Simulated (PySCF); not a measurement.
This PySCF input asks for the NMR shieldings of SMILES CC1=C[C@@H](C(C)C)[Ge@H]([CH3])[CH2]1, C9H18Ge; the geometry comes from PBE0-D3(BJ)/def2-SVP.

```python
import basis_set_exchange as bse
import numpy as np
from pyscf import gto, dft
from pyscf.prop import nmr

atoms = """
C    -2.752634    1.832265   -1.412432
C    -1.769467    0.897559   -0.779918
C    -0.491039    0.787670   -1.188065
C     0.483256   -0.156973   -0.536631
C     1.763664    0.495517    0.019157
C     2.489209    1.342390   -1.023426
C     2.702026   -0.564498    0.585359
Ge   -0.660236   -1.019161    0.834175
C    -0.893319   -2.938827    0.569278
C    -2.251104    0.036500    0.362582
H    -3.155378    2.539029   -0.666896
H    -3.618565    1.279258   -1.815054
H    -2.303071    2.412639   -2.230973
H    -0.149604    1.401128   -2.030969
H     0.798328   -0.921446   -1.274879
H     1.465822    1.166537    0.846821
H     1.870100    2.178861   -1.378861
H     3.415397    1.769857   -0.608175
H     2.766930    0.731774   -1.899371
H     3.021070   -1.263834   -0.206112
H     2.219713   -1.156706    1.379209
H     3.608744   -0.110855    1.014975
H    -0.165616   -0.734663    2.271587
H    -1.223622   -3.133357   -0.462096
H    -1.645861   -3.346904    1.260150
H     0.055229   -3.471335    0.734142
H    -3.093148   -0.604582    0.047896
H    -2.627870    0.653114    1.196502
"""
names = dict.fromkeys(["C", "Ge", "H"], "pcSseg-1")
basis = {el: gto.basis.parse(bse.get_basis(n, elements=[el], fmt="nwchem")) for el, n in names.items()}
mol = gto.M(atom=atoms, basis=basis, charge=0, verbose=0)
mf = dft.RKS(mol, xc="PBE0")
mf.grids.level = 2
mf.grids.alignment = dft.numint.BLKSIZE   # the property module wants whole blocks of grid points
mf.conv_tol = 1e-9
mf.kernel()

calc = nmr.RKS(mf)   # GIAO
C = mf.mo_coeff
Co = C[:, mf.mo_occ > 0]
resp = mf.gen_response(singlet=True, hermi=2)
def vind(x):   # induced exchange potential for any number of trial vectors
    d = np.einsum("pi,xij,qj->xpq", C, 2 * x.reshape(-1, C.shape[1], Co.shape[1]), Co, optimize=True)
    return np.einsum("xpq,pi,qj->xij", resp(d - d.transpose(0, 2, 1)), C, Co, optimize=True).ravel()
mo1, _ = nmr.rhf.solve_mo1(calc, with_cphf=vind)
sigma = calc.kernel(mo1)
for i, s in enumerate(sigma):   # ppm
    w = np.linalg.eigvalsh((s + s.T) / 2)
    print("%2d %-2s iso %8.1f  s11 %8.1f  s22 %8.1f  s33 %8.1f" % (i, mol.atom_pure_symbol(i), w.mean(), *w))
```

**Question.** What are the results?

**Answer.** 
```
 0 C  iso    159.1  s11    144.7  s22    145.5  s33    187.0
 1 C  iso     36.4  s11    -71.2  s22     46.4  s33    133.9
 2 C  iso     45.6  s11    -54.1  s22     71.2  s33    119.7
 3 C  iso    138.3  s11    122.7  s22    140.3  s33    151.9
 4 C  iso    149.6  s11    141.4  s22    146.1  s33    161.2
 5 C  iso    161.0  s11    145.6  s22    153.7  s33    183.8
 6 C  iso    158.1  s11    139.1  s22    150.5  s33    184.5
 7 Ge iso   1343.5  s11   1240.4  s22   1359.5  s33   1430.5
 8 C  iso    187.5  s11    183.3  s22    187.2  s33    192.0
 9 C  iso    162.2  s11    147.0  s22    152.9  s33    186.6
10 H  iso     29.5  s11     25.7  s22     27.4  s33     35.4
11 H  iso     29.5  s11     25.4  s22     27.6  s33     35.5
12 H  iso     29.2  s11     24.4  s22     28.5  s33     34.8
13 H  iso     25.4  s11     22.0  s22     24.7  s33     29.6
14 H  iso     29.9  s11     27.4  s22     29.1  s33     33.3
15 H  iso     30.1  s11     26.3  s22     30.4  s33     33.4
16 H  iso     29.7  s11     24.0  s22     29.5  s33     35.7
17 H  iso     30.3  s11     25.7  s22     27.7  s33     37.5
18 H  iso     30.7  s11     27.6  s22     28.2  s33     36.3
19 H  iso     30.6  s11     27.6  s22     28.5  s33     35.8
20 H  iso     30.1  s11     24.2  s22     31.6  s33     34.6
21 H  iso     30.3  s11     25.6  s22     27.4  s33     37.8
22 H  iso     26.8  s11     20.7  s22     22.7  s33     37.1
23 H  iso     31.0  s11     26.0  s22     28.8  s33     38.3
24 H  iso     30.9  s11     25.4  s22     27.5  s33     39.9
25 H  iso     30.9  s11     25.0  s22     28.9  s33     38.8
26 H  iso     30.1  s11     24.8  s22     29.1  s33     36.5
27 H  iso     29.7  s11     24.7  s22     27.8  s33     36.6
```

These numbers come from an equivalent density-fitted implementation of the same equations, which agrees with the script to about 0.01 ppm for H and up to a few tenths of a ppm for heavy atoms, so last digits may differ.

**Question.** Turn these shieldings into chemical shifts. δ = σ(ref) − σ, references computed at the same level: ¹³C (σref 184.41), ¹H (σref 31.27) vs TMS; GeMe4 for ⁷³Ge (σref 1330.28).

**Answer.** Averaging equivalent atoms: C 1: 148.0; C 2: 138.8; C 3: 46.1; C 4: 34.8; C 6: 26.3; C 0: 25.3; C 5: 23.4; C 9: 22.2; C 8: -3.1; Ge 7: -13; H 13: 5.86; H 22: 4.43; H 10/11/12: 1.85; H 27: 1.58; H 14: 1.34; H 15: 1.21; H 26: 1.13; H 16/17/18: 1.03; H 19/20/21: 0.92; H 23/24/25: 0.33 ppm. 

Relativistic effects, spin–orbit coupling among them, are left out; they matter for Ge and for the light atoms bonded to it.

Size and cost of the density-fitted run: 284 basis functions, 3.2 min wall time on 1 thread of an AMD EPYC, shared host; peak memory 1.5 GiB.
